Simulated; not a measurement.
Geometry optimisation, DFT LDA, scalar-relativistic, plane waves, PAW.

The input (input.yaml):

```yaml
crystal:
  lattice:
    - [7.53, 0.0, 0.0]
    - [-3.765, 6.521171, 0.0]
    - [0.0, 0.0, 11.0]
  atoms:
    - { symbol: B, position: [0.0, 0.0, 0.0909091] }
    - { symbol: "N", position: [0.2222222, 0.1111111, 0.0909091] }
    - { symbol: B, position: [0.0, 0.3333333, 0.0909091] }
    - { symbol: "N", position: [0.2222222, 0.4444444, 0.0909091] }
    - { symbol: B, position: [0.0, 0.6666667, 0.0909091] }
    - { symbol: "N", position: [0.2222222, 0.7777778, 0.0909091] }
    - { symbol: B, position: [0.3333333, 0.0, 0.0909091] }
    - { symbol: "N", position: [0.5555556, 0.1111111, 0.0909091] }
    - { symbol: B, position: [0.3333333, 0.3333333, 0.0909091] }
    - { symbol: "N", position: [0.5555556, 0.4444444, 0.0909091] }
    - { symbol: B, position: [0.3333333, 0.6666667, 0.0909091] }
    - { symbol: "N", position: [0.5555556, 0.7777778, 0.0909091] }
    - { symbol: B, position: [0.6666667, 0.0, 0.0909091] }
    - { symbol: "N", position: [0.8888889, 0.1111111, 0.0909091] }
    - { symbol: B, position: [0.6666667, 0.3333333, 0.0909091] }
    - { symbol: "N", position: [0.8888889, 0.4444444, 0.0909091] }
    - { symbol: B, position: [0.6666667, 0.6666667, 0.0909091] }
    - { symbol: "N", position: [0.8888889, 0.7777778, 0.0909091] }
    - { symbol: "N", position: [0.1071668, 0.9000336, 0.1663636], spin: 1.0 }
    - { symbol: H, position: [0.0134502, 0.7846174, 0.2209091] }
    - { symbol: H, position: [0.2008835, 1.0154499, 0.2209091] }
magnetization:
  spin_polarized: true
basis:
  ecutwfc: 420.0
kpoints:
  mp_grid: { grid: [2, 2, 1] }
hamiltonian:
  xc: lda
scf:
  occupations: { method: gaussian, width: 0.02 }
  lower_state_search: "off"
relax:
  f_tol: 0.03
  max_steps: 60
  adjacent_minimum: "off"
```

Run as:

```bash
$ dft run input.yaml --threads 2 --pin off --max-ram 5120MiB --backend cpu --events-out ev --progress --plain --runs-dir out
```

Q: Where does it end, and by what steps?

A: It converged. The force dipped under the threshold on the way, but the program's further checks kept it going. Limits of this set-up: coarse k mesh, slab without dipole correction, a typed lattice constant that wasn't relaxed here. After 16 steps the energy has fallen by 14.016 eV; H21 moved furthest, 1.65 Å. The start is strongly strained (largest force component 18 eV/Å), so its close contacts needn't be bonds. Parted: N2–N19 (1.61 → 2.26 Å), B5–N19 (1.73 → 3.19 Å), B7–N19 (1.70 → 3.02 Å).

```
step  energy less start (eV)  largest force component (eV/Å)  accepted
   0                  0.0000                          18.395       yes
   1                 -6.7810                          11.390       yes
   2                -10.1728                           4.702       yes
   3                -11.7255                           1.788       yes
   4                -12.5518                           1.866       yes
   5                -13.1499                           1.120       yes
   6                -13.4931                           0.878       yes
   7                -13.7536                           0.926       yes
   8                -13.8694                           0.707       yes
   9                -13.9359                           0.336       yes
  10                -13.9822                           0.242       yes
  11                -14.0093                           0.091       yes
  12                -13.9621                           0.746        no
  13                -14.0152                           0.025       yes
  14                -14.0153                           0.185       yes
  15                -14.0160                           0.044       yes
  16                -14.0160                           0.006       yes
```

```xyz
21
Lattice="7.5300 0.0000 0.0000 -3.7650 6.5212 0.0000 0.0000 0.0000 11.0000" Properties=species:S:1:pos:R:3
B 0.090 -0.139 1.249
N 1.378 0.605 0.879
B -1.162 2.029 0.832
N 0.102 2.766 0.866
B -2.423 4.215 0.832
N -1.153 4.941 0.866
B 2.630 -0.136 0.833
N 3.869 0.592 0.778
B 1.363 2.059 0.833
N 2.612 2.768 0.778
B 0.105 4.217 0.859
N 1.356 4.940 0.862
B 5.132 -0.125 0.836
N 6.359 0.603 0.893
B 3.868 2.042 0.771
N 5.119 2.765 0.774
B 2.622 4.221 0.836
N 3.866 4.920 0.893
N -3.428 6.525 2.794
H -2.659 5.992 3.212
H -3.504 7.457 3.213
```

Whether the end is a true minimum wasn't checked by a vibrational analysis.

The run took 92 s on 2 threads of AMD EPYC 7B13 (Zen 3) (shared host), peak memory 0.95 GiB.
